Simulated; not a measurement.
## Energy profile

The step: SiH₂Cl₂ ([Cl][SiH2][Cl]) + CH₅N ([CH3][NH2]) → CH₆ClNSi ([CH3][NH][SiH2][Cl]) + HCl; bonds formed: Cl2–H6; dative contacts that become bonds: Si1–N7; bonds broken: Si1–Cl2, H6–N7 (atoms numbered as in the saddle structure below).

| atom | x (Å) | y (Å) | z (Å) |
| --- | --- | --- | --- |
| Si1 | 0.0594 | -0.4910 | -1.3272 |
| Cl2 | 1.5098 | -2.1286 | 0.9068 |
| H3 | -0.8913 | -1.5702 | -1.0351 |
| H4 | 1.3263 | -0.8279 | -1.9884 |
| Cl5 | -0.9119 | 0.9068 | -2.4887 |
| H6 | 1.0053 | -0.6048 | 0.7092 |
| N7 | 0.4394 | 0.3468 | 0.2203 |
| C8 | -0.6966 | 0.7496 | 1.0621 |
| H9 | 1.0983 | 1.1095 | 0.0931 |
| H10 | -1.2591 | -0.1467 | 1.3267 |
| H11 | -1.3521 | 1.4501 | 0.5415 |
| H12 | -0.3272 | 1.2063 | 1.9799 |

Electronic energies by CCSD(T) at an estimated basis limit (MP2 extrapolated from triple and quadruple zeta, plus CCSD(T) − MP2 in triple zeta), on PBE0-D4/def2-TZVP structures; CH$_{7}$Cl$_{2}$NSi, closed shell; no counterpoise correction. Basis: def2-TZVPP and def2-QZVPP; cores frozen in the correlated methods. Extrapolation: Hartree–Fock as exp(−7.88 √X), correlation as X^−2.97.

(1) Give the profile in eV, counted from the separated reactants. (To be estimated.)

The T1 diagnostic stays at or below 0.010.

## Answers

(1) The calculation gives:
```tsv
point	eV
separated: SiH$_{2}$Cl$_{2}$ (linked as [Cl][SiH2][Cl]; Si1, Cl2, H3, H4, Cl5; singlet) + CH$_{5}$N (linked as [CH3][NH2]; H6, N7, C8, H9, H10, H11, H12; singlet)	0.000
start structure	-0.247
saddle	0.237
end structure	0.048
separated: CH$_{6}$ClNSi (linked as [CH3][NH][SiH2][Cl]; Si1, H3, H4, Cl5, N7, C8, H9, H10, H11, H12; singlet) + HCl (Cl2, H6; singlet)	0.296
```

The step is the kind of exchange with an N–H group that builds nitride films in atomic layer and chemical vapour deposition.

For scale, one of the runs: CCSD(T)/def2-TZVPP, 286 basis functions, launched by `dft run in.yaml --threads 8 --pin off --events-out ev --progress --plain --max-ram 19148MiB`. Hardware: 8 CPU threads of an Arm Neoverse V2, shared host. Wall time 2.6 min; peak host memory 8.2 GiB.
